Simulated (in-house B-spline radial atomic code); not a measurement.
Pu⁵⁺: [Xe] 4f14 5d9 5f3 6s2 6p6 7g1 (an excited or competing configuration)

Method: Dirac-Hartree-Fock, average of configuration, Fermi nucleus of rms radius 5.8948 fm. Calculated with a radial B-spline atomic code at the basis-set limit.

Screening seen three ways: the hydrogenic charge with the same mean radius, Z_r = [3n² - l(l+1)]/(2<r>), the one with the same energy, Z_e = n√(-2ε), and Slater's rules. Values are occupation-weighted means over j. An effective charge above Z reflects the relativistic contraction of the inner shells.

```
shell  electrons   ε (eV)  <r> (bohr)     Z_r    Z_e  Slater
   1s          2  -122770     0.01323  113.41  94.99   93.70
   2s          2   -23379     0.05468  109.74  82.91   89.85
   2p          6   -19695     0.05117   97.71  76.09   89.85
   3s          2  -6091.9      0.1424   94.83  63.48   82.75
   3p          6  -5044.1      0.1462   85.52  57.76   82.75
   3d         10  -3992.5      0.1348   77.91  51.39   72.85
   4s          2  -1679.7      0.3088   77.72  44.44   66.25
   4p          6  -1327.2      0.3306   69.56  39.51   66.25
   4d         10  -930.44      0.3454   60.80  33.08   54.85
   4f         14  -536.52      0.3399   52.95  25.12   43.45
   5s          2  -452.72      0.6405   58.55  28.84   36.35
   5p          6  -336.91      0.7125   51.23  24.88   36.35
   5d          9  -200.38      0.8293   41.60  19.19   23.20
   6s          2  -129.37       1.349   40.03  18.50   14.55
   6p          6  -94.161        1.56   33.97  15.78   14.55
   5f          3  -81.724       1.115   28.24  12.25   16.30
   7g          1  -10.317       10.04    6.32   6.10       -
```

The least bound orbital is 7g7/2 at -10.31 eV, and it is also the most diffuse (<r> = 10.05 bohr). The part-filled 5d shell lies below the filled 6p shell in orbital energy.

Spin-orbit splittings of the orbital energies (j = l + 1/2 above j = l - 1/2 when positive): 2p 4266 eV, 3p 998.3 eV, 3d 198.6 eV, 4p 266.5 eV, 4d 49.02 eV, 4f 12.84 eV, 5p 65.37 eV, 5d 10.14 eV, 6p 14.24 eV, 5f 1.354 eV, 7g -0.008099 eV.

For the 1s electron the small component carries 13.4 % of the norm, the zero-frequency Breit interaction raises the level by 551.1 eV, self-energy by 382.3 eV, and vacuum polarisation lowers it by 98.31 eV.

Time and hardware: the calculation behind this took 1.8 s (wall time) on one thread (processor not recorded).
